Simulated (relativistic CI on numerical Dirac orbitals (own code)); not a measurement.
**Energy levels of Th⁸⁴⁺**

Calculated at this level of theory: Dirac-Coulomb-Breit CI, orbitals from a KLI potential per configuration, model QED, unscaled Slater integrals (own radial code, finite nucleus).

Configuration list (outside the closed core 1s2): 2s2 2p2, 2s 2p3, 2p4, 2s2 2p 3s, 2p3 3s, 2s2 2p 3p, 2p3 3p, 2s2 2p 3d, 2p3 3d, 2s 2p2 3s, 2s 2p2 3p, 2s 2p2 3d, 2s2 2p 4s, 2s2 2p 4p, 2s2 2p 4d, 2s2 2p 4f, 2s2 3s2, 2s2 3s 3p, 2s2 3s 3d, 2s2 2p 5s, 2s2 3p2, 2s2 2p 5p, 2s 2p2 4s, 2s2 2p 5d, 2s2 2p 5f, 2s2 2p 5g, 2s2 3p 3d, 2s 2p2 4p, 2s 2p2 4d, 2s 2p2 4f, 2s 2p 3s2, 2s2 3d2, 2s 2p 3s 3p, 2s 2p 3s 3d, 2s 2p 3p2, 2s 2p 3p 3d. Levels of other configurations are missing.

The lowest level is 2s2 2p2 3P_0, with 67 % of that term; Hund's rules for 2s2 2p2 give 3P with J = 0, in agreement.

| No. | Configuration | Term | J | E (10³ cm⁻¹) | % | Landé g | Lifetime (s) |
| --- | --- | --- | --- | --- | --- | --- | --- |
| 1 | 2s2 2p2 | 3P | 0 | 0 | 67 |  |  |
| 2 | 2s2 2p2 | 3P | 1 | 28890 | 100 | 1.452 | 3.78e-12 |
| 3 | 2s2 2p2 | 1D | 2 | 29028 | 66 | 1.109 | 2.96e-10 |
| 4 | 2s 2p3(2P°) | 3P° | 2 | 32332 | 49 | 1.454 | 1.73e-11 |
| 5 | 2s 2p3(2P°) | 1P° | 1 | 33273 | 32 | 1.107 | 1.05e-14 |
| 6 | 2s2 2p2 | 3P | 2 | 58287 | 65 | 1.275 | 1.05e-12 |
| 7 | 2s2 2p2 | 1S | 0 | 58970 | 67 |  | 9.85e-13 |
| 8 | 2s 2p3(4S°) | 5S° | 2 | 60952 | 51 | 1.529 | 4.28e-14 |
| 9 | 2s 2p3(2D°) | 3D° | 3 | 61329 | 100 | 1.271 | 4.53e-14 |
| 10 | 2s 2p3(2P°) | 3P° | 0 | 62088 | 100 |  | 1.35e-14 |
| 11 | 2s 2p3(4S°) | 3S° | 1 | 62325 | 54 | 1.288 | 6.85e-15 |
| 12 | 2s 2p3(2D°) | 1D° | 2 | 62371 | 74 | 1.023 | 6.97e-15 |
| 13 | 2s 2p3(2P°) | 3P° | 1 | 62424 | 65 | 1.258 | 1.27e-14 |
| 14 | 2p4 | 3P | 2 | 66009 | 67 | 1.282 | 7.16e-15 |
| 15 | 2p4 | 1S | 0 | 66712 | 65 |  | 6.72e-15 |
| 16 | 2s 2p3(2P°) | 3P° | 2 | 90995 | 51 | 1.426 | 1.40e-14 |
| 17 | 2s 2p3(2P°) | 1P° | 1 | 91927 | 35 | 1.128 | 5.76e-15 |
| 18 | 2p4 | 3P | 1 | 95138 | 100 | 1.452 | 4.62e-15 |
| 19 | 2p4 | 1D | 2 | 95277 | 67 | 1.102 | 4.70e-15 |
| 20 | 2p4 | 3P | 0 | 124893 | 66 |  | 3.47e-15 |
| 21 | 2s2 2p 3s | 3P° | 0 | 135133 | 100 |  | 1.51e-15 |
| 22 | 2s2 2p 3s | 3P° | 1 | 135163 | 67 | 1.278 | 1.28e-15 |
| 23 | 2s2 2p 3p | 3D | 1 | 136111 | 74 | 0.611 | 9.24e-14 |
| 24 | 2s2 2p 3p | 3P | 0 | 136686 | 67 |  | 5.13e-14 |
| 25 | 2s 2p2(3P)<4P> 3s | 5P | 1 | 138344 | 39 | 1.963 | 1.51e-15 |
| 26 | 2s 2p2(3P)<4P> 3s | 3P | 0 | 138785 | 67 |  | 1.58e-15 |
| 27 | 2s 2p2(1S)<2S> 3p | 3P° | 1 | 139423 | 33 | 1.297 | 7.74e-16 |
| 28 | 2s 2p2(1S)<2S> 3p | 3P° | 0 | 139442 | 54 |  | 7.10e-14 |
| 29 | 2s2 2p 3p | 3D | 2 | 144900 | 51 | 1.129 | 4.42e-14 |
| 30 | 2s2 2p 3p | 3P | 1 | 144910 | 49 | 1.491 | 5.63e-14 |
| 31 | 2s2 2p 3d | 3F° | 2 | 145551 | 75 | 0.728 | 1.66e-15 |
| 32 | 2s2 2p 3d | 3D° | 1 | 145784 | 50 | 0.823 | 1.87e-16 |
| 33 | 2s2 2p 3d | 3P° | 2 | 147735 | 44 | 1.292 | 3.11e-16 |
| 34 | 2s2 2p 3d | 3F° | 3 | 147791 | 45 | 1.080 | 2.89e-16 |
| 35 | 2s 2p2(1S)<2S> 3p | 3P° | 2 | 148162 | 34 | 1.457 | 3.07e-15 |
| 36 | 2s 2p2(3P)<4P> 3p | 3D° | 1 | 148200 | 29 | 1.146 | 9.34e-16 |
| 37 | 2s 2p2(1S)<2S> 3d | 3D | 1 | 148786 | 48 | 0.479 | 1.76e-15 |
| 38 | 2s 2p2(1S)<2S> 3d | 3D | 2 | 148830 | 30 | 1.079 | 1.54e-15 |
| 39 | 2s 2p2(1S)<2S> 3d | 3D | 3 | 150938 | 39 | 1.309 | 2.89e-16 |
| 40 | 2s 2p2(1S)<2S> 3d | 3D | 2 | 151107 | 26 | 1.041 | 2.89e-16 |
| 41 | 2s2 2p 3s | 3P° | 2 | 164675 | 99 | 1.451 | 2.02e-15 |
| 42 | 2s2 2p 3s | 1P° | 1 | 164774 | 66 | 1.105 | 1.06e-15 |
| 43 | 2s2 2p 3p | 3P | 1 | 165878 | 49 | 1.435 | 4.35e-14 |
| 44 | 2s2 2p 3p | 3D | 2 | 165884 | 48 | 1.122 | 4.83e-14 |
| 45 | 2s 2p2(3P)<4P> 3s | 5P | 2 | 166971 | 83 | 1.699 | 2.42e-15 |

Energies count from the lowest computed level; ° marks odd parity; lifetimes are radiative, by E1, M1, E2, M2 decay to levels of this space only. Percentages are summed over parent terms; the parents shown are those of the largest component, closed shells are left out there, and <> holds an intermediate term.

The mean weight of the leading LS term, summed over parents, in these 45 levels is 60 %, and that of the leading jj configuration (from the same eigenvectors) 99 %, so jj coupling describes them better and the LS labels are nominal.

At this charge energies of transitions that change n are usually good to better than 1 %, and those within a shell (Δn = 0) to a few per cent.

LS names give the leading component of a level, which can be under half, so a name can repeat, a term be missing and a line seem to break the LS rules.

Time and hardware: the run behind this took 4 s on one thread (processor not recorded).
